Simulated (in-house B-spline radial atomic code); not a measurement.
Ionising Hs104+ with different functionals

Computed with a radial B-spline atomic code at the basis-set limit: scalar-relativistic (spin-free X2C) Hamiltonian, Fermi nucleus of rms radius 5.96664 fm, spin-polarised at highest spin, spherical fractional occupations for the functionals, the average over the highest-spin determinants for Hartree-Fock. The ionisation energy is the difference of two self-consistent energies, [He] 2s2 → [He] 2s1, without Breit or QED terms; ε is the level of the shell that loses the electron (its least bound occupied spin orbital). There is no spin-orbit coupling in this Hamiltonian.

```tsv
method	rung	ΔSCF (eV)	-ε(2s) (eV)
Hartree-Fock	Hartree-Fock	49146.5	49147.2
HF fractional	Hartree-Fock	49146.5	49147.2
OLYP	GGA	49161.1	48931.3
TPSS	meta-GGA	49164.6	48936.9
revTPSS	meta-GGA	49160.0	48937.1
CAM-B3LYP	range-separated hybrid	49165.9	48976.9
wB97X	range-separated hybrid	49144.8	48976.6
```

(1) Among the functionals, which spreads more, the ΔSCF values or the orbital energies?

(2) How do they compare with the NIST value?

Results:

(1) The orbital energies: ΔSCF values span about 21.1 eV and the orbital energies 45.5 eV.

(2) NIST lists 49000 eV ± 600 (tabulated theory, ground level to ground level). Errors run from +144.8 to +165.9 eV; all lie within about twice that uncertainty, so the table can't rank the methods. Hartree-Fock also lacks correlation.

Timing: 7 timed runs behind this took 0.04 to 0.17 s of wall time each (median 0.07 s), on one thread (processor not recorded).
